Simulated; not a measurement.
Basis-set extrapolation for `C[SiH](O)O[SiH3]` (PBE0-D4/def2-TZVP geometry, frozen core, the Gaussian-basis code of the program). Multiplicity 1, RHF reference.

```
                      def2-TZVPP   def2-QZVPP
                 HF  -770.395192  -770.423944
    MP2 correlation    -0.899957    -0.969282
CCSD(T) correlation    -0.980746      not run
```

Energies in hartree. Use E(X) = E(∞) + A·exp(−7.88·√X) for Hartree–Fock and E(X) = E(∞) + B·X^(−2.97) for correlation, with X = 3 and 4, and add CCSD(T) minus MP2 of the smaller set to the MP2 limit.

Problem. What is the CCSD(T) energy at the basis-set limit?

Solution. HF limit: -770.423944 + (-0.028752) × 0.13774 = -770.42790. MP2 limit: -0.969282 + (-0.069325) × 0.74074 = -1.02063. Higher-order term: -0.980746 − (-0.899957) = -0.08079. Total: -771.52932 hartree, 96.2 kcal/mol below CCSD(T)/def2-TZVPP.

Wall times of runs on this molecule (13 atoms): PBE0-D4/def2-TZVPP single point, 4.1 s; CCSD(T)/def2-TZVPP single point, 4.8 min. They ran on 4 threads of Arm Neoverse V1. The hosts were shared with other jobs. The program was a development build.
